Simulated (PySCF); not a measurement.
Choosing a molecule for a target property.

All species are isolated and taken at one optimised geometry, non-relativistic unless stated; the electronic structure was computed with PySCF and density fitting.

The conformers computed, where there is a choice (atom-mapped SMILES and torsion angles):
- `[CH3:1][CH2:2][O:3][C:4](=[O:5])[C@H:6]([CH3:7])[F:8]`: C1–C2–O3–C4 84°, C2–O3–C4–O5 0°, O3–C4–C6–C7 104°
- `[CH3:1][CH:2]([CH3:3])[c:4]1[n:5][n:6][cH:7][s:8]1`: C1–C2–C4–N5 -61°
- `[O:1]=[C:2]([Cl:3])[c:4]1[cH:5][cH:6][cH:7][cH:8][cH:9]1`: O1–C2–C4–C5 180°
- `[CH3:1][CH2:2][CH2:3][c:4]1[cH:5][n:6][s:7][n:8]1`: C1–C2–C3–C4 -66°, C2–C3–C4–C5 -75°

The conformers of `C[C@@H]1CCO[C@H](F)O1` aren't listed.

**Question.** Wanted: HOMO–LUMO gap between 6 eV and 8.5 eV (PBE0/def2-SVPD) and lowest singlet excitation above 4.9 eV (TDDFT PBE0/def2-SVPD), at GFN2-xTB geometries. Which candidate meets both?
A. `CC(C)c1nncs1`
B. `CCOC(=O)[C@H](C)F`
C. `C[C@@H]1CCO[C@H](F)O1`
D. `C#CC1=C(F)OC(=O)C1`

**Answer.** B. Computed values:
| species | HOMO–LUMO gap | lowest singlet excitation |
| --- | --- | --- |
| C#CC1=C(F)OC(=O)C1 | 5.84 eV | 5.04 eV |
| CC(C)c1nncs1 | 6.34 eV | 4.67 eV |
| CCOC(=O)[C@H](C)F | 8.13 eV | 5.90 eV |
| C[C@@H]1CCO[C@H](F)O1 | 8.79 eV | 7.68 eV |

**Question.** Wanted: electronic spatial extent ⟨r²⟩ about the centre of nuclear charge above 1300 bohr² (PBE0/def2-SVPD) and dipole moment above 1.7 D (PBE0/def2-SVPD), at GFN2-xTB geometries. Which candidate meets both?
A. `C#CC1=C(F)OC(=O)C1`
B. `O=C(Cl)c1ccccc1`
C. `CCCC1=NSN=C1`
D. `CCOC(=O)[C@H](C)F`
E. `[SiH2]1P[SiH2]P1`

**Answer.** B. Computed values:
```
           species  electronic spatial extent ⟨r²⟩ about the centre of nuclear charge  dipole moment
  [SiH2]1P[SiH2]P1                                                          799 bohr²         0.00 D
 CCOC(=O)[C@H](C)F                                                         1111 bohr²         1.23 D
C#CC1=C(F)OC(=O)C1                                                         1154 bohr²         3.02 D
      CCCC1=NSN=C1                                                         1215 bohr²         2.16 D
   O=C(Cl)c1ccccc1                                                         1440 bohr²         4.04 D
```

**Question.** Wanted: HOMO energy above -7.3 eV (PBE0/def2-SVPD) and lowest triplet excitation (Tamm–Dancoff) above 3.5 eV (TDA PBE0/def2-SVPD), at GFN2-xTB geometries. Which candidate meets both?
A. `CCCC1=NSN=C1`
B. `C#CC1=C(F)OC(=O)C1`
C. `c1ccc(C(=O)Cl)cc1`
D. `C(C)OC([C@H](C)F)=O`
E. `[SiH2]1P[SiH2]P1`
F. `CC(C)c1nncs1`

**Answer.** E. Computed values:
```csv
species,HOMO energy,lowest triplet excitation (Tamm–Dancoff)
C(C)OC([C@H](C)F)=O,-8.19 eV,5.36 eV
c1ccc(C(=O)Cl)cc1,-8.07 eV,3.63 eV
CCCC1=NSN=C1,-7.67 eV,3.91 eV
CC(C)c1nncs1,-7.44 eV,4.20 eV
C#CC1=C(F)OC(=O)C1,-7.17 eV,3.39 eV
[SiH2]1P[SiH2]P1,-6.59 eV,4.03 eV
```

Timing: 7 timed runs behind this (TDDFT PBE0/def2-SVPD; inputs of 10 to 17 atoms) took 8.6 to 76 s of wall time each (median 44 s), on one thread of various Arm Neoverse and Intel Xeon processors (where recorded). Some hosts were shared with other jobs, which can slow a run.
